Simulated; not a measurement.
## One elementary step

Start structure (SiH4Cl3O2F, closed shell), relaxed at PBE0-D4/def2-TZVP:

```
11
angstrom
Si -1.2744 0.9343 -0.9284
O 0.1976 0.7091 -1.5020
Cl -2.5350 1.2221 -2.4766
Cl -1.3953 2.4842 0.3731
Cl -1.9377 -0.7345 0.0959
H 1.7187 -0.3666 0.8406
F 2.0899 0.3578 0.3174
H 1.2225 -2.3755 1.3438
O 0.9410 -1.4788 1.5445
H 0.9617 0.6648 -0.8908
H 0.0111 -1.4168 1.2824
```

The step: SiHCl₃O ([OH][Si]([Cl])([Cl])[Cl]) + H₂O + HF → SiCl₃F ([F][Si]([Cl])([Cl])[Cl]) + H₂O + H₂O (still joined by a long Si–O bond); bonds formed: Si1–F7, O2–H8, H6–O9; bonds broken: H6–F7, H8–O9; bonds weakened to dative contacts: Si1–O2. Basis: def2-TZVPP and def2-QZVPP; cores frozen in the correlated methods. Extrapolation: Hartree–Fock as exp(−7.88 √X), correlation as X^−2.97. Energies below are by CCSD(T) at an estimated basis limit (MP2 extrapolated from triple and quadruple zeta, plus CCSD(T) − MP2 in triple zeta).

(1) What are the electronic barrier and the energy of the step, from the start structure to the end structure? (Judge from chemistry; the value comes from the calculation.)

No T1 diagnostic of these runs exceeds 0.010.

Results:

(1) The calculation gives: Barrier 70.0 kJ/mol; step energy 37.0 kJ/mol (uphill); reverse barrier, their difference, 33.0 kJ/mol. Barrier and step energy count from the start structure, the reverse barrier from the end structure.

The saddle point: One imaginary mode of 249i cm⁻¹.
```csv
pair,start (Å),saddle (Å),end (Å)
Si1–F7,3.63,1.83,1.66
O2–H8,4.32,1.50,1.03
H6–O9,1.53,1.11,0.97
Si1–O2,1.60,1.70,1.82
H6–F7,0.97,1.24,2.04
H8–O9,0.96,1.03,1.51
```

Zero-point energy (harmonic, PBE0-D4): ZPE is 151.8 kJ/mol at the start and 150.6 kJ/mol at the saddle, so the barrier goes from 70.0 to 68.9 kJ/mol.

Steps of this kind, hydrogen fluoride cutting a network bond, underlie vapour etching and the fluorination step of atomic layer etching.

Labels in which every atom is bracketed show which atoms are joined, not bond orders.

For scale, one of the runs: CCSD(T)/def2-TZVPP, 317 basis functions, launched by `dft run in.yaml --threads 5 --pin off --events-out ev --progress --plain --max-ram 66560MiB --backend cuda --devices 0, --max-vram 37GiB`. Time: 21 s of wall clock on 5 CPU threads of an AMD EPYC 7R13 and a share of one NVIDIA H100; the host was shared. Peak host memory: 0.83 GiB.
